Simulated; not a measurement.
Results of a calculation; reference values are marked as such.
Problem. The mean radii <r> (bohr) of the occupied orbitals of an atom or ion are listed with their occupations. Code: a radial shooting solver on a logarithmic mesh with Libxc functionals. Model: Dirac Kohn-Sham, PBE, spin-unpolarised, spherical densities, finite nucleus; Fermi nuclear charge, rms radius of each element as measured or else 0.836 A^(1/3) + 0.57 fm.

| orbital | occ. | <r> |
|---|---|---|
| 1s1/2 | 2 | 0.008990 |
| 2s1/2 | 2 | 0.03680 |
| 2p1/2 | 2 | 0.02801 |
| 2p3/2 | 4 | 0.04237 |
| 3s1/2 | 2 | 0.09839 |
| 3p1/2 | 2 | 0.09029 |
| 3p3/2 | 4 | 0.1159 |
| 3d3/2 | 4 | 0.09851 |
| 3d5/2 | 6 | 0.1053 |
| 4s1/2 | 2 | 0.2113 |
| 4p1/2 | 2 | 0.2060 |
| 4p3/2 | 4 | 0.2522 |
| 4d3/2 | 4 | 0.2430 |
| 4d5/2 | 6 | 0.2548 |
| 4f5/2 | 6 | 0.2337 |
| 4f7/2 | 8 | 0.2391 |
| 5s1/2 | 2 | 0.4150 |
| 5p1/2 | 2 | 0.4191 |
| 5p3/2 | 4 | 0.5071 |
| 5d3/2 | 4 | 0.5306 |
| 5d5/2 | 6 | 0.5554 |
| 6s1/2 | 2 | 0.8232 |
| 6p1/2 | 2 | 0.8645 |
| 5f5/2 | 6 | 0.6191 |
| 5f7/2 | 8 | 0.6334 |
| 6p3/2 | 4 | 1.071 |
| 6d3/2 | 4 | 1.274 |
| 6d5/2 | 4 | 1.349 |
| 7s1/2 | 2 | 1.796 |
| 7p1/2 | 2 | 2.032 |
| 7p3/2 | 3 | 2.689 |
| 7d3/2 | 2 | 5.218 |

Name the element and its charge. Open shells, if any, fill j = l - 1/2 first.

Solution. Z = 117, tennessine, charge 0: Ts in [Rn] 5f14 6d8 7s2 7p5 7d2. The 1s radius gives Z: for a bare nucleus <r> = (2 gamma + 1)/(2Z) with gamma = sqrt(1 - (Z/c)^2), 0.008723 bohr for Z = 117, and screening makes it slightly larger (0.008990 here). The occupations add up to 117, and the charge is Z minus that.

Run time: the run behind this needed 0.31 s of wall time on one thread (processor not recorded).
